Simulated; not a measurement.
Values are calculated unless marked as measured or tabulated.
How relativity changes the ionisation of the protactinium ion Pa+ ([Rn] 5f2 7s2) to Pa2+ ([Rn] 5f2 6d1). Spin-unpolarised spherical Kohn-Sham, PBE, point nucleus unless stated (finite: rms radius 5.6995 fm), a radial shooting solver on a logarithmic mesh with Libxc functionals. A level marked "c x" has the speed of light scaled by that factor and shares open shells by 2j + 1; other Dirac levels either fill j = l - 1/2 first or share by 2j + 1.

| level | E(Pa+) (hartree) | E(Pa2+) (hartree) | IE (eV) | HOMO | <r> HOMO (bohr) |
|---|---|---|---|---|---|
| non-rel. | -25010.9015 | -25010.5813 | 8.711 | 7s | 4.193 |
| scalar-rel. | -27205.7155 | -27205.2366 | 13.031 | 5f | 1.551 |
| scalar-rel., finite nucleus | -27190.3899 | -27189.9119 | 13.005 | 5f | 1.551 |
| Dirac, 2j+1 shares | -27301.8085 | -27301.3294 | 13.038 | 5f7/2 | 1.583 |
| Dirac, low j first | -27301.8387 | -27301.3737 | 12.652 | 5f5/2 | 1.541 |
| Dirac, 2j+1 shares, finite nucleus | -27286.1936 | -27285.7155 | 13.011 | 5f7/2 | 1.582 |
| Dirac, c x 1.25 | -26334.5142 | -26334.1025 | 11.205 | 7s1/2 | 3.942 |
| Dirac, c x 2 | -25481.9407 | -25481.5879 | 9.601 | 7s1/2 | 4.103 |

NIST Atomic Spectra Database: 11.9 eV (semi-empirical). The relativistic part of the total energy of Pa+ is -2275 hartree (Dirac, 2j+1 shares, finite nucleus), 9.1 % of the non-relativistic value. Spin polarisation and multiplet splitting of open shells are left out at every level.

Beside tabulated values, note that relativity, absent from the non-relativistic runs, is large for the heavy elements, and spin-unpolarised runs miss the spin-polarisation part of the exchange energy of open shells, and scalar-relativistic runs lack spin-orbit coupling.

Time and hardware: 16 timed runs behind this needed 0.11 to 0.18 s of wall time each (median 0.17 s), on one thread (processor not recorded).
